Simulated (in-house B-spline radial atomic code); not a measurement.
**Two electrons outside the [Xe] 4f14 core: Cf XXIX (Cf28+)**

Computed with a B-spline radial code for spherical atoms: configuration interaction (CI) of the two valence electrons in the field of the frozen Dirac-Fock core, alone and with many-body perturbation theory for the core (screened one- and two-electron correlation potentials), Breit and QED terms; no-pair Dirac Hamiltonian, finite nucleus. Labels give the configuration (outer n counted up each series) and the leading LS term, or the jj pair where no LS term holds 70 %.

Excitation energies (eV):

```csv
level,purity of the LS term,CI alone,CI + MBPT + Breit + QED
5d2 3F2,0.736,0,0
5d2 3P0,0.71,?,?
5d2 3F3,0.999,16.318,16.323
"5d2 (3/2,5/2)2",0.497 (3P),18.839,18.784
5d2 3P1,0.999,19.735,19.627
"5d2 (3/2,5/2)4",0.693 (1G),19.958,19.739
"5d2 (5/2,5/2)4",0.695 (3F),?,?
"5d2 (5/2,5/2)2",0.473 (1D),36.538,36.524
5d2 1S0,0.709,42.222,42.478
```

Problem. Where does 5d2 3P0 lie?

Solution. 5.4201 eV in CI alone and 5.4187 eV with all corrections.

Problem. Where does 5d2 (5/2,5/2)4 lie?

Solution. 34.791 eV in CI alone and 34.697 eV with all corrections.

Problem. What is the first ionisation energy?

Solution. 815.42 eV to the 5d3/2 state of the next ion (812.88 eV from CI alone). NIST lists 814 ± 4 eV (tabulated theory).

Cost: the calculation behind this took 68 s on one thread (processor not recorded).
